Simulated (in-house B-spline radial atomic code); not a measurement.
Inner levels of dubnium as electrons are removed. A shift is the extra binding of the orbital against the neutral atom ([Rn] 5f14 6d3 7s2). Computed with a radial B-spline atomic code at the basis-set limit: non-relativistic Hartree-Fock, average of the configuration, point nuclei.

This level leaves out relativity, spin-orbit splitting included, which matters for heavy ions.

```tsv
ion	configuration	shift of 2s (eV)	shift of 3d (eV)	shift of 3s (eV)	radius of 2s (bohr)	radius of 3d (bohr)	radius of 3s (bohr)	Σ<r²> (bohr²)	change of density at nucleus (bohr⁻³)
Db62+	[Kr] 4d7	3511.91	3419.9	3371.75	0.059862	0.11838	0.14526	1.627	265.97
Db63+	[Kr] 4d6	?	?	?	?	?	?	?	?
Db64+	[Kr] 4d5	3749.55	3637.89	3582.12	0.059845	0.11813	0.14499	1.4491	515.5
Db65+	[Kr] 4d4	3869.92	3748.16	3688.45	0.059835	0.118	0.14485	1.3623	642.79
Db66+	[Kr] 4d3	3991.32	3859.28	3795.53	0.059826	0.11787	0.14471	1.2771	771.75
Db67+	[Kr] 4d2	4113.76	3971.25	3903.36	0.059816	0.11774	0.14456	1.1932	902.4
Db68+	[Kr] 4d1	4237.22	4084.06	4011.95	0.059806	0.11761	0.14442	1.1108	1034.75
Db69+	[Ar] 3d10 4s2 4p6	4361.72	4197.71	4121.28	0.059796	0.11748	0.14427	1.0297	1168.79
Db70+	[Ar] 3d10 4s2 4p5	4480.72	4306.94	4226.25	0.059785	0.11736	0.14415	0.94262	1308.82
Db71+	[Ar] 3d10 4s2 4p4	?	?	?	?	?	?	?	?
Db72+	[Ar] 3d10 4s2 4p3	4721.08	4527.34	4437.93	0.059762	0.11713	0.14389	0.77183	1593.42
Db73+	[Ar] 3d10 4s2 4p2	4842.44	4638.5	4544.63	0.05975	0.11701	0.14376	0.68807	1738
Db74+	[Ar] 3d10 4s2 4p1	4964.58	4750.3	4651.91	0.059737	0.11689	0.14364	0.60536	1884.07
Db75+	[Ar] 3d10 4s2	5087.49	4862.75	4759.76	0.059725	0.11677	0.14351	0.52371	2031.66
Db76+	[Ar] 3d10 4s1	5205.58	4973.34	4863.24	0.059722	0.11666	0.14351	0.44004	-1696.95
Db77+	[Ar] 3d10	5324.35	5084.52	4967.23	0.059717	0.11655	0.14343	0.35734	-5482.87
Db78+	[Ar] 3d9	5562.32	5282.82	5140.25	0.059677	0.11598	0.14294	0.33888	-5201.26
Db79+	[Ar] 3d8	5802.13	5482.58	5314.33	0.059636	0.11542	0.14245	0.32077	-4916.2
Db80+	[Ar] 3d7	6043.77	5683.81	5489.49	0.059594	0.11486	0.14196	0.30301	-4627.71
Db81+	[Ar] 3d6	6287.24	5886.5	5665.71	0.059552	0.11431	0.14148	0.28559	-4335.74
Db82+	[Ar] 3d5	6532.54	6090.66	5842.99	0.059509	0.11377	0.141	0.2685	-4040.32
Db83+	[Ar] 3d4	?	?	?	?	?	?	?	?
Db84+	[Ar] 3d3	7028.57	6503.37	6200.74	0.059421	0.1127	0.14004	0.23528	-3439.08
Db85+	[Ar] 3d2	7279.3	6711.91	6381.21	0.059376	0.11217	0.13957	0.21913	-3133.27
```

Fill in the row of Db63+.

shift of 2s (eV): 3630.21; shift of 3d (eV): 3528.47; shift of 3s (eV): 3476.56; radius of 2s (bohr): 0.059854; radius of 3d (bohr): 0.11825; radius of 3s (bohr): 0.14512; Σ<r²> (bohr²): 1.5373; change of density at nucleus (bohr⁻³): 389.89.

Fill in the row of Db71+.

shift of 2s (eV): 4600.51; shift of 3d (eV): 4416.82; shift of 3s (eV): 4331.8; radius of 2s (bohr): 0.059773; radius of 3d (bohr): 0.11725; radius of 3s (bohr): 0.14402; Σ<r²> (bohr²): 0.85668; change of density at nucleus (bohr⁻³): 1450.37.

Fill in the row of Db83+.

shift of 2s (eV): 6779.65; shift of 3d (eV): 6296.29; shift of 3s (eV): 6021.34; radius of 2s (bohr): 0.059465; radius of 3d (bohr): 0.11323; radius of 3s (bohr): 0.14052; Σ<r²> (bohr²): 0.25173; change of density at nucleus (bohr⁻³): -3741.43.

Run times: 25 timed runs behind this took 0.03 to 0.14 s of wall time each (median 0.05 s), on one thread (processor not recorded).
